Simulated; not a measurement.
Reaction (ligand exchange at the Al–C bond): `C#[C][Al]([NH2])[F]` + HCl → `[NH2][Al]([F])[Cl]` + `C#C`

Isolated molecules relaxed with PBE0-D4/def2-TZVP; ΔE leaves out vibrations. CCSD(T)/CBS is the MP2 limit (def2-TZVPP, def2-QZVPP) plus CCSD(T) − MP2 in def2-TZVPP, frozen cores. This one scheme is used for every species. Each species was taken in one conformer, which may not be the lowest.

```json
{"species": "`C#[C][Al]([NH2])[F]`", "MP2/def2-SVP energy (Eh)": "-473.76487"}
{"species": "HCl", "MP2/def2-SVP energy (Eh)": "-460.08324"}
{"species": "`[NH2][Al]([F])[Cl]`", "MP2/def2-SVP energy (Eh)": "-856.86811"}
{"species": "`C#C`", "MP2/def2-SVP energy (Eh)": "-77.01772"}
```

Question: Work out ΔE.

Answer: ΔE = (-856.86811) + (-77.01772) − (-473.76487) − (-460.08324) = -0.03772 Eh = -99.0 kJ/mol. CCSD(T)/CBS gives -96.9 kJ/mol.

Largest T1 diagnostic among the species: 0.013.

Leaving LDA and LC-ωPBE aside and taking each functional with its dispersion term where it has one, the values, not all of them listed here, spread over 9.3 kJ/mol, from BHLYP-D4 to revPBE-D4. From BLYP to BHLYP (50 % exact exchange), in def2-TZVPP and without D4, ΔE moves by −8.2 kJ/mol.

Wall times of runs on species here (2 to 8 atoms): CCSD(T)/def2-SVP single point (4 runs), 0.1 to 3.7 s each; PBE0-D4/def2-TZVP vibrational analysis (4 runs), 1.5 s to 2.2 min each. They ran on 2 threads of Arm Neoverse V2 (where recorded). Some hosts were shared with other jobs. The program was a development build.
